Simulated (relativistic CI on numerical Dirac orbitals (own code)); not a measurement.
**Electric-dipole lines of Lr XXIII**

Computed by Dirac-Coulomb-Breit CI, KLI orbitals optimised for each configuration, a model potential for QED, unscaled Slater integrals (own radial code, finite nucleus).

Configurations in the expansion (outside the closed core [Xe] 4f14): 5d10 5f 6s2, 5d10 5f2 6s, 5d10 5f 6s 6p, 5d10 6s2 6p, 5d10 5f 6s 6d, 5d10 6s 6p2, 5d10 6s2 5g, 5d9 5f2 6s2, 5d10 5f2 6d, 5d10 6s2 6d, 5d10 5f 6s 6f, 5d10 5f2 5g, 5d10 5f 6p 6d, 5d10 5f 6s 6g, 5d10 5f 6s 5g, 5d10 5f 5g 6p, 5d10 6s2 7s, 5d9 5f 6s2 5g, 5d10 6s2 6f, 5d10 6s 6p 6f, 5d10 5f 6s 7s, 5d10 6s 6d2, 5d10 5f3, 5d9 5f4, 5d10 5f 6p2, 5d10 6p3, 5d10 5g 6p2, 5d9 5f2 6p2, 5d10 5f2 6p, 5d9 5f3 6p, 5d10 6s 6p 6d, 5d10 6p2 6d, 5d10 6p 6d2, 5d10 6s 5g 6p, 5d10 5g 6p 6d. Double excitations out of closed p, d and f shells are left out; levels of such configurations are missing from the list, as are those of other unlisted configurations, and high levels can miss mixing partners. Some configurations lack a partner that the ground configuration has and come out too high, among them 5d10 6s2 7s, 5d9 5f 6s2 5g, 5d10 6s2 6f.

| λ vac (Å) | Lower | Upper | A (s⁻¹) | gf | Branching (%) |
| --- | --- | --- | --- | --- | --- |
| 77.999 | 5d10 5f2 6s 4H_7/2 [3] | 5d10 5f 6s 5g 4H°_7/2 [393] | 5.07e+11 | 3.70e+00 | 93.9 |
| 78.185 | 5d10 5f2 6s 4H_9/2 [4] | 5d10 5f 6s 5g 4H°_9/2 [398] | 4.40e+11 | 4.03e+00 | 79.8 |
| 94.893 | 5d10 5f 6s2 2F°_7/2 [2] | 5d10 6s2 6d 2D_5/2 [187] | 1.71e+11 | 1.39e+00 | 58.7 |
| 95.354 | 5d10 5f2 6s 2I_11/2 [23] | 5d10 5f 6s 6d 2G°_9/2 [239] | 2.37e+11 | 3.23e+00 | 55.4 |
| 96.048 | 5d10 5f2 6s 2H_11/2 [17] | 5d10 5f 6s 6d 2H°_9/2 [216] | 1.75e+11 | 2.43e+00 | 48.3 |
| 96.424 | 5d10 5f2 6s 4H_13/2 [14] | 5d10 5f 6s 6d 4G°_11/2 [208] | 1.93e+11 | 3.23e+00 | 52.1 |
| 96.527 | 5d10 5f2 6s 2I_13/2 [20] | 5d10 5f 6s 6d 2H°_11/2 [226] | 2.57e+11 | 4.31e+00 | 59.3 |
| 96.587 | 5d10 5f 6s2 2F°_5/2 [1] | 5d10 6s2 6d 2D_3/2 [186] | 1.82e+11 | 1.02e+00 | 27.1 |
| 97.672 | 5d10 5f2 6s 4H_9/2 [4] | 5d10 5f 6s 6d 4G°_7/2 [193] | 2.25e+11 | 2.57e+00 | 36.0 |
| 98.004 | 5d10 5f2 6s 4H_7/2 [3] | 5d10 5f 6s 6d 4G°_5/2 [189] | 2.18e+11 | 1.89e+00 | 35.5 |
| 120.14 | 5d10 6s2 6p 2P°_1/2 [27] | 5d10 6s2 6d 2D_3/2 [186] | 4.85e+11 | 4.20e+00 | 72.3 |
| 121.43 | 5d10 5f 6s 6p 4G_7/2 [52] | 5d10 5f 6s 6d 4H°_9/2 [192] | 3.34e+11 | 7.37e+00 | 78.6 |
| 122.01 | 5d10 5f 6s 6p 2G_9/2 [71] | 5d10 5f 6s 6d 4H°_11/2 [199] | 2.96e+11 | 7.94e+00 | 66.9 |
| 148.49 | 5d10 5f2 6s 2H_11/2 [17] | 5d10 5f2 6p 2G°_9/2 [156] | 7.49e+10 | 2.48e+00 | 54.4 |
| 148.50 | 5d10 5f2 6s 2I_11/2 [23] | 5d10 5f2 6p 2H°_9/2 [163] | 1.31e+11 | 4.33e+00 | 88.5 |
| 149.48 | 5d10 5f2 6s 4H_7/2 [3] | 5d10 5f2 6p 4G°_5/2 [124] | 1.30e+11 | 2.61e+00 | 87.9 |
| 150.83 | 5d10 5f2 6s 4H_9/2 [8] | 5d10 5f2 6p 2G°_9/2 [136] | 6.55e+10 | 2.23e+00 | 49.1 |
| 151.20 | 5d10 5f2 6s 2I_13/2 [20] | 5d10 5f2 6p 2K°_15/2 [160] | 1.18e+11 | 6.46e+00 | 99.8 |
| 151.37 | 5d10 5f 6s2 2F°_7/2 [2] | 5d10 5f 6s 6p 2D_5/2 [120] | 1.59e+11 | 3.29e+00 | 99.2 |
| 151.58 | 5d10 5f2 6s 4F_5/2 [6] | 5d10 5f2 6p 4G°_7/2 [127] | 8.73e+10 | 2.41e+00 | 67.4 |
| 151.67 | 5d10 5f2 6s 4H_13/2 [14] | 5d10 5f2 6p 2I°_13/2 [143] | 6.59e+10 | 3.18e+00 | 52.2 |
| 151.79 | 5d10 5f 6s2 2F°_5/2 [1] | 5d10 5f 6s 6p 2D_3/2 [114] | 1.33e+11 | 1.84e+00 | 99.6 |
| 151.81 | 5d10 5f2 6s 4H_13/2 [14] | 5d10 5f2 6p 4I°_15/2 [140] | 1.21e+11 | 6.68e+00 | 99.7 |
| 151.98 | 5d10 5f2 6s 4P_5/2 [15] | 5d10 5f2 6p 4D°_7/2 [146] | 8.53e+10 | 2.36e+00 | 65.2 |
| 152.04 | 5d10 5f2 6s 4H_9/2 [4] | 5d10 5f2 6p 4I°_11/2 [123] | 1.13e+11 | 4.70e+00 | 92.6 |
| 152.10 | 5d10 5f2 6s 4H_11/2 [7] | 5d10 5f2 6p 4I°_13/2 [131] | 1.13e+11 | 5.46e+00 | 90.9 |
| 152.14 | 5d10 5f2 6s 4F_3/2 [5] | 5d10 5f2 6p 4F°_3/2 [125] | 1.01e+11 | 1.40e+00 | 73.3 |
| 152.48 | 5d10 5f2 6s 4H_7/2 [3] | 5d10 5f2 6p 4H°_9/2 [122] | 5.12e+10 | 1.78e+00 | 39.3 |
| 152.55 | 5d10 5f 6s2 2F°_5/2 [1] | 5d10 5f 6s 6p 2G_7/2 [113] | 1.52e+11 | 4.25e+00 | 98.1 |
| 152.72 | 5d10 5f2 6s 4H_7/2 [3] | 5d10 5f2 6p 4H°_7/2 [121] | 7.91e+10 | 2.21e+00 | 57.9 |
| 152.73 | 5d10 5f2 6s 2G_9/2 [19] | 5d10 5f2 6p 2H°_11/2 [150] | 1.13e+11 | 4.75e+00 | 91.6 |
| 152.80 | 5d10 5f 6s2 2F°_7/2 [2] | 5d10 5f 6s 6p 2G_9/2 [119] | 1.64e+11 | 5.76e+00 | 99.9 |
| 152.98 | 5d10 5f2 6s 2G_7/2 [12] | 5d10 5f2 6p 2G°_9/2 [138] | 5.55e+10 | 1.95e+00 | 43.6 |
| 153.06 | 5d10 5f2 6s 4H_11/2 [7] | 5d10 5f2 6p 2H°_11/2 [130] | 4.72e+10 | 1.99e+00 | 37.2 |
| 153.31 | 5d10 5f2 6s 2I_11/2 [23] | 5d10 5f2 6p 2H°_11/2 [157] | 8.37e+10 | 3.54e+00 | 60.7 |
| 153.76 | 5d10 5f2 6s 2H_9/2 [10] | 5d10 5f2 6p 4G°_11/2 [132] | 7.98e+10 | 3.39e+00 | 63.7 |
| 154.01 | 5d10 5f2 6s 4H_9/2 [8] | 5d10 5f2 6p 2H°_11/2 [130] | 6.42e+10 | 2.74e+00 | 50.5 |
| 154.25 | 5d10 5f2 6s 4H_9/2 [4] | 5d10 5f2 6p 4H°_9/2 [122] | 7.27e+10 | 2.59e+00 | 55.8 |
| 154.27 | 5d10 5f2 6s 2H_11/2 [17] | 5d10 5f2 6p 2H°_11/2 [145] | 7.34e+10 | 3.14e+00 | 53.8 |
| 154.40 | 5d10 5f 6s2 2F°_7/2 [2] | 5d10 5f 6s 6p 2F_7/2 [118] | 1.52e+11 | 4.35e+00 | 98.8 |
| 154.73 | 5d10 5f2 6s 2H_11/2 [17] | 5d10 5f2 6p 2I°_13/2 [143] | 4.92e+10 | 2.47e+00 | 38.9 |
| 154.89 | 5d10 5f2 6s 2I_13/2 [20] | 5d10 5f2 6p 2I°_13/2 [149] | 7.51e+10 | 3.78e+00 | 58.4 |
| 155.52 | 5d10 5f 6s2 2F°_5/2 [1] | 5d10 5f 6s 6p 2F_5/2 [109] | 1.22e+11 | 2.65e+00 | 97.6 |
| 311.17 | 5d10 5f2 6s 4H_9/2 [4] | 5d10 5f2 6p 2G°_7/2 [79] | 1.07e+10 | 1.24e+00 | 65.5 |
| 322.80 | 5d10 5f2 6s 4H_7/2 [3] | 5d10 5f2 6p 4I°_9/2 [77] | 7.78e+09 | 1.22e+00 | 58.8 |

Terms are leading LS components. Brackets give the number of a level in order of energy, since labels repeat. The list gives strong lines, with weight on those to low levels, without lines whose two gauges differ by over a factor of 2.5, among the lowest 400 of 6356 levels, so that lines to higher ones, which can be the strongest, are missing. Levels whose partners in the same complex of configurations lie outside the list can be far off, and so can their lines. Rates are taken at the computed energies, electric ones in the length gauge.

At this charge transitions that keep the count of f electrons are usually good to a few per cent. Terms inside the open d or f shell come out 10 to 20 % too wide with unscaled integrals. Levels that differ in their count of f electrons can be misplaced by several ten thousand cm⁻¹, since the correlation energy of f electrons is missing or only estimated; rates across such gaps can be off by orders of magnitude.

(1) From the table, what is the radiative lifetime of 5d10 6s2 6d 2D_3/2?

Results:

(1) The listed rates from this level add up to about 6.67e+11 s⁻¹, 99 % of its decay; with all channels τ = 1.49e-12 s.

LS names give the leading component of a level, which can be under half, so a name can repeat, a term be missing and a line seem to break the LS rules.

Time and hardware: the run behind this took 16 s on one thread of Intel Xeon Platinum 8259CL (Skylake/Cascade Lake). The host was shared with other jobs, which can slow a run.
